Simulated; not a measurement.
Several starts with the same atoms were relaxed. C2H9FSi2, drawn as CC[SiH2][SiH2]F. Multiplicity 1 throughout.

Atoms are numbered as in this geometry, which each start damages in one way:

```xyz
14

C     -2.2396    -0.1005     0.1663
C     -0.8205    -0.6212    -0.0157
Si     0.4185     0.7821     0.0431
Si     2.4757    -0.0412    -0.2284
F      2.8039    -1.1440     1.0041
H     -2.4960     0.6148    -0.6443
H     -2.3430     0.4044     1.1506
H     -2.9533    -0.9501     0.1275
H     -0.5824    -1.3451     0.7918
H     -0.7348    -1.1355    -0.9961
H      0.3308     1.4608     1.3445
H      0.1282     1.7399    -1.0339
H      3.4529     1.0563    -0.1800
H      2.5595    -0.7206    -1.5296
```
Charge 0, spin multiplicity 1.

Calculation: PBE0/def2-TZVP, restricted.

|  | start | first stationary point | final structure | point group | ΔE (kcal/mol) |
|---|---|---|---|---|---|
| A | every atom displaced at random, sigma 0.45 A | very flat minimum | complex of FH5Si2 + C2H4 (closest contact H···H 3.1 Å), C=C.F[SiH2][SiH3] | C1 | 34.2 |
| B | all coordinates scaled by 0.85 | minimum | same bonds | C1 | 0.0 |
| C | bond C1-C2 stretched by 1.4 A | minimum | same bonds | C1 | 0.0 |
| D | all coordinates scaled by 1.20 | minimum | same bonds | C1 | 0.0 |
| E | every atom displaced at random, sigma 0.10 A | minimum | same bonds | C1 | 0.0 |

ΔE is the electronic energy of the final structure above the lowest one found. Bonds are judged by distance (1.2 times the sum of covalent radii, 1.32 for bridging hydrogen, 1.5 where pieces are held stiffly; atoms across a flat four-ring of two O, N, S or halogen bridges, and doubly bridged s-block atoms, are not joined). A few starts can't show that the lowest structure is among them.
A: Distances between the pieces and their soft modes are only loosely converged.
